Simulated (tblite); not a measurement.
Compound: C₆H₁₅N (charge +1 and doublet state).
SMILES with atom numbers: `[CH3:1][CH2:2][C:3]([CH3:4])([CH3:5])[CH2:6][NH2+:7]` (hydrogens: H8, H9, H10 on C1; H11, H12 on C2; H13, H14, H15 on C4; H16, H17, H18 on C5; H19, H20 on C6; H21, H22 on N7)

Computed with GFN2-xTB (tblite), gas phase: L-BFGS steps from a force-field or distance-geometry start until the largest atomic force falls under 0.01 eV/Å.

Step 6: E = -624.1754 eV
```
atom  x, y, z in Å  |  force x, y, z in eV/Å
C1     -2.0673    1.0235   -0.6439   -0.064   0.290   0.047
C2     -1.2555   -0.2417   -0.6722   -0.108  -0.280  -0.136
C3      0.0085   -0.3281    0.1595    0.312  -0.016  -0.300
C4     -0.1417    0.0805    1.6065    0.048   0.045   0.103
C5      0.5765   -1.7299    0.0277    0.087  -0.329  -0.008
C6      1.1156    0.6314   -0.6120    0.217  -0.029   0.157
N7      2.3484    0.6980    0.0066    0.153   0.093   0.047
H8     -1.4237    1.8781   -0.7983    0.102   0.370  -0.182
H9     -2.8144    1.0206   -1.4395    0.075  -0.021   0.221
H10    -2.5487    1.1789    0.3181   -0.115  -0.075  -0.010
H11    -1.0416   -0.5437   -1.6968    0.085   0.134  -0.165
H12    -1.9016   -1.0346   -0.3000   -0.229  -0.214   0.171
H13    -1.0361   -0.4104    2.0065    0.201   0.078  -0.010
H14     0.7269   -0.2396    2.1832   -0.133   0.009  -0.006
H15    -0.2675    1.1482    1.7713   -0.072   0.022  -0.189
H16     0.9293   -1.9403   -0.9791   -0.016  -0.010  -0.012
H17     1.3813   -1.9278    0.7235    0.165   0.072   0.101
H18    -0.1984   -2.4611    0.2353   -0.089  -0.079   0.119
H19     0.6807    1.6262   -0.6877   -0.135  -0.016  -0.030
H20     1.2247    0.1273   -1.5787   -0.193   0.162   0.015
H21     2.7052    1.5432    0.4390   -0.272  -0.286   0.073
H22     2.9890   -0.0794   -0.0700   -0.020   0.081  -0.005
```

Step 7: E = -624.2012 eV
```
atom  x, y, z in Å  |  force x, y, z in eV/Å
C1     -2.0705    1.0312   -0.6450    0.102   0.175   0.066
C2     -1.2571   -0.2433   -0.6774   -0.097  -0.136  -0.053
C3      0.0186   -0.3282    0.1502    0.038  -0.250  -0.021
C4     -0.1412    0.0811    1.6052    0.073   0.053  -0.054
C5      0.5797   -1.7433    0.0292    0.086  -0.154   0.012
C6      1.1157    0.6309   -0.6093    0.259   0.091   0.050
N7      2.3604    0.7079   -0.0079   -0.047  -0.104  -0.038
H8     -1.4275    1.8921   -0.8025    0.021   0.209  -0.142
H9     -2.8205    1.0277   -1.4379    0.087  -0.027   0.221
H10    -2.5501    1.1811    0.3206   -0.073  -0.067  -0.065
H11    -1.0445   -0.5416   -1.7043    0.051   0.128  -0.120
H12    -1.9071   -1.0354   -0.2986   -0.118  -0.110   0.113
H13    -1.0351   -0.4068    2.0109    0.217   0.064  -0.071
H14     0.7263   -0.2348    2.1853   -0.122   0.009  -0.013
H15    -0.2701    1.1506    1.7619   -0.054  -0.007  -0.181
H16     0.9313   -1.9548   -0.9782   -0.012  -0.017   0.002
H17     1.3893   -1.9344    0.7257    0.092   0.088   0.036
H18    -0.1910   -2.4812    0.2426   -0.055   0.054   0.100
H19     0.6771    1.6298   -0.6804   -0.072  -0.147  -0.025
H20     1.2133    0.1302   -1.5830   -0.123   0.219   0.098
H21     2.7000    1.5396    0.4560   -0.222  -0.184   0.098
H22     2.9925   -0.0790   -0.0643   -0.030   0.112  -0.014
```

Step 8: E = -624.2193 eV
```
atom  x, y, z in Å  |  force x, y, z in eV/Å
C1     -2.0701    1.0393   -0.6443    0.222   0.022   0.067
C2     -1.2598   -0.2467   -0.6816   -0.035   0.006   0.027
C3      0.0259   -0.3329    0.1438   -0.178  -0.319   0.157
C4     -0.1393    0.0825    1.6026    0.079   0.031  -0.186
C5      0.5836   -1.7548    0.0306    0.060   0.000   0.034
C6      1.1199    0.6321   -0.6065    0.089   0.091  -0.073
N7      2.3672    0.7117   -0.0184   -0.076  -0.033   0.022
H8     -1.4296    1.9055   -0.8082   -0.037   0.072  -0.093
H9     -2.8230    1.0320   -1.4327    0.069  -0.019   0.173
H10    -2.5526    1.1813    0.3213   -0.026  -0.038  -0.068
H11    -1.0455   -0.5376   -1.7116    0.004   0.110  -0.054
H12    -1.9131   -1.0381   -0.2955   -0.020  -0.003   0.034
H13    -1.0305   -0.4034    2.0125    0.165   0.031  -0.094
H14     0.7238   -0.2315    2.1868   -0.057   0.011   0.002
H15    -0.2729    1.1523    1.7520   -0.034  -0.005  -0.178
H16     0.9325   -1.9649   -0.9778   -0.003  -0.044   0.006
H17     1.3966   -1.9372    0.7281    0.043   0.074  -0.010
H18    -0.1873   -2.4937    0.2496   -0.008   0.122   0.082
H19     0.6733    1.6294   -0.6760   -0.030  -0.177   0.003
H20     1.2034    0.1363   -1.5841   -0.057   0.206   0.088
H21     2.6925    1.5347    0.4697   -0.197  -0.167   0.096
H22     2.9946   -0.0769   -0.0609    0.029   0.030  -0.034
```

Step 9: E = -624.2343 eV
```
atom  x, y, z in Å  |  force x, y, z in eV/Å
C1     -2.0659    1.0465   -0.6425    0.235  -0.093   0.057
C2     -1.2624   -0.2501   -0.6847    0.035   0.089   0.072
C3      0.0288   -0.3424    0.1406   -0.246  -0.232   0.193
C4     -0.1361    0.0841    1.5970    0.058   0.002  -0.208
C5      0.5880   -1.7647    0.0323    0.020   0.098   0.039
C6      1.1246    0.6342   -0.6055   -0.072   0.027  -0.082
N7      2.3717    0.7146   -0.0258   -0.102  -0.091   0.010
H8     -1.4317    1.9187   -0.8149   -0.063  -0.041  -0.039
H9     -2.8235    1.0351   -1.4246    0.052  -0.015   0.107
H10    -2.5553    1.1807    0.3205    0.035  -0.001  -0.045
H11    -1.0461   -0.5320   -1.7188   -0.037   0.086   0.027
H12    -1.9188   -1.0406   -0.2921    0.051   0.089  -0.050
H13    -1.0233   -0.3999    2.0120    0.079  -0.006  -0.089
H14     0.7206   -0.2287    2.1880    0.019   0.021   0.007
H15    -0.2759    1.1538    1.7400   -0.010  -0.002  -0.185
H16     0.9333   -1.9740   -0.9775    0.000  -0.066   0.019
H17     1.4039   -1.9379    0.7301    0.013   0.050  -0.037
H18    -0.1847   -2.5017    0.2571    0.038   0.139   0.067
H19     0.6691    1.6261   -0.6724   -0.023  -0.127   0.036
H20     1.1940    0.1454   -1.5838    0.007   0.136  -0.003
H21     2.6822    1.5270    0.4831   -0.137  -0.063   0.154
H22     2.9972   -0.0749   -0.0590    0.047  -0.002  -0.048
```

**Question.** Estimate the geometry and energy of step 10. (The exact step hangs on the optimiser's Hessian estimate; all steps are aligned on step 9, rigid shifts and turns removed.)

**Answer.** E = -624.2460 eV, largest force 0.209 eV/Å
```
atom  x, y, z in Å  |  force x, y, z in eV/Å
C1     -2.0595    1.0515   -0.6402    0.155  -0.135   0.038
C2     -1.2636   -0.2518   -0.6865    0.080   0.110   0.082
C3      0.0272   -0.3545    0.1405   -0.164  -0.053   0.108
C4     -0.1326    0.0854    1.5897    0.026  -0.022  -0.128
C5      0.5920   -1.7720    0.0344   -0.007   0.118   0.027
C6      1.1275    0.6361   -0.6060   -0.181  -0.070  -0.050
N7      2.3744    0.7160   -0.0338   -0.065  -0.019   0.084
H8     -1.4351    1.9295   -0.8213   -0.042  -0.103   0.003
H9     -2.8231    1.0380   -1.4157    0.046  -0.026   0.048
H10    -2.5564    1.1805    0.3190    0.085   0.027   0.001
H11    -1.0479   -0.5256   -1.7240   -0.049   0.059   0.082
H12    -1.9226   -1.0404   -0.2906    0.069   0.124  -0.103
H13    -1.0159   -0.3968    2.0102   -0.007  -0.036  -0.065
H14     0.7182   -0.2251    2.1890    0.073   0.035  -0.006
H15    -0.2787    1.1549    1.7256    0.010   0.002  -0.192
H16     0.9341   -1.9843   -0.9763   -0.006  -0.063   0.032
H17     1.4105   -1.9383    0.7310    0.002   0.039  -0.044
H18    -0.1807   -2.5075    0.2651    0.052   0.120   0.060
H19     0.6649    1.6218   -0.6679   -0.040  -0.047   0.063
H20     1.1855    0.1555   -1.5842    0.046   0.052  -0.105
H21     2.6709    1.5194    0.4988   -0.131  -0.087   0.134
H22     3.0003   -0.0731   -0.0576    0.047  -0.026  -0.069
```

The energy changes by -0.0117 eV. The first-order estimate −F·Δx gives -0.0165 eV and the mean of the old and new forces, exact on a quadratic surface, -0.0117 eV. The step makes an angle of 60° with the force vector and moves no atom by more than 0.021 Å.

The cost below is that of the whole relaxation. The run took 0.51 s of wall time on one thread of an Arm Neoverse V1, shared host with 32 logical CPUs at a one-minute load of 22.
